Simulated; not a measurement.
Reactions of BH$_{4}$O$_{2}$Sb (`O[B](O)[SbH2]`).

Calculated with an electronic-structure code (gas phase, PBE0-D4/def2-TZVP geometries, no zero-point term in ΔE). CCSD(T)/CBS is the MP2 limit (def2-TZVPP, def2-QZVPP) plus CCSD(T) − MP2 in def2-TZVPP, frozen cores. This one scheme is used for every species, atoms too. Functionals use def2-TZVPP. B3LYP here is the variant with VWN-RPA as its local correlation; programs differ in this. No spin–orbit coupling; open shells (•) take unrestricted orbitals. Spin–orbit coupling would lower the free atoms: a little for B, O. def2 core potentials past Kr. For Sb, Se, Te outer-core shells are correlated without core-valence functions, so the limit isn't a true one: a few kJ/mol of doubt a bond, and 10 to 20 or more in all where bonds break to atoms. Scalar relativity is left out up to krypton. One conformer a species, not always the lowest.

```json
{"reaction": "`O[B](O)[SbH2]` + `CC[SeH]` → `CC[Se]B(O)O` + stibine", "CCSD(T)/CBS(def2) (kcal/mol)": "?"}
{"reaction": "`O[B](O)[SbH2]` + `C[SiH2][TeH]` → `C[SiH2][Te]B(O)O` + stibine", "CCSD(T)/CBS(def2) (kcal/mol)": "-12.2"}
{"reaction": "`O[B](O)[SbH2]` + `C=NCO` → `C=NC[O][SbH2]` + `OBO`", "CCSD(T)/CBS(def2) (kcal/mol)": "-4.0"}
{"reaction": "`O[B](O)[SbH2]` + H₂O → `[OH][SbH2]` + `OBO`", "CCSD(T)/CBS(def2) (kcal/mol)": "-0.9"}
{"reaction": "`O[B](O)[SbH2]` → B• + 4 H• + 2 O• + Sb•", "CCSD(T)/CBS(def2) (kcal/mol)": "667.9"}
{"reaction": "`O[B](O)[SbH2]` + `B1CS1` → `O[BH][SbH2]` + `OB1CS1`", "CCSD(T)/CBS(def2) (kcal/mol)": "?"}
{"reaction": "`O[B](O)[SbH2]` + CH₃OH → `COB(O)O` + stibine", "CCSD(T)/CBS(def2) (kcal/mol)": "-32.4"}
```

(1) Fill in the missing values. (An estimate is asked.)

Largest T1 diagnostic: 0.016, for `B1CS1`.

## Answers

(1) The calculation gave: `O[B](O)[SbH2]` + `CC[SeH]` → `CC[Se]B(O)O` + stibine: -16.0 kcal/mol; `O[B](O)[SbH2]` + `B1CS1` → `O[BH][SbH2]` + `OB1CS1`: +4.0 kcal/mol.

Wall-clock times of runs on species here (3 to 13 atoms): PBE0-D4/def2-TZVPP single point (16 runs), 0.2 to 4.9 s each on 2 to 4 threads, plus one NVIDIA H100 GPU for 2 of the runs; PBE0-D4/def2-TZVP vibrational analysis (12 runs), 0.8 s to 2.3 min each on 2 to 4 threads. They ran on various AMD EPYC and Arm Neoverse processors (where recorded). Some hosts and some GPUs were shared, so the times are rough. The program was a development build.
